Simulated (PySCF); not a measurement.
Vertical excitations of a molecule C₂H₄BFO₂ from TDDFT-PBE/def2-SVPD (PySCF), as energy in eV (oscillator strength): 5.29 (0.006), 6.16 (0.002), 6.40 (0.021), 6.97 (0.004), 7.00 (0.014), 7.18 (0.023), 7.21 (0.023), 7.23 (0.018), 7.83 (0.011), 7.92 (0.012). Lowest triplet (TDA): 4.90 eV. The structure is a stationary point at PBE0-D3(BJ)/def2-SVP. One conformer was computed; it need not be the lowest.

Problem. Pick the molecule that these values belong to.
(A) O[C@@H]1COB1F
(B) C=C(F)B(O)O
(C) CB(F)C(=O)O
(D) FB1OCCO1

Solution. A, O[C@@H]1COB1F
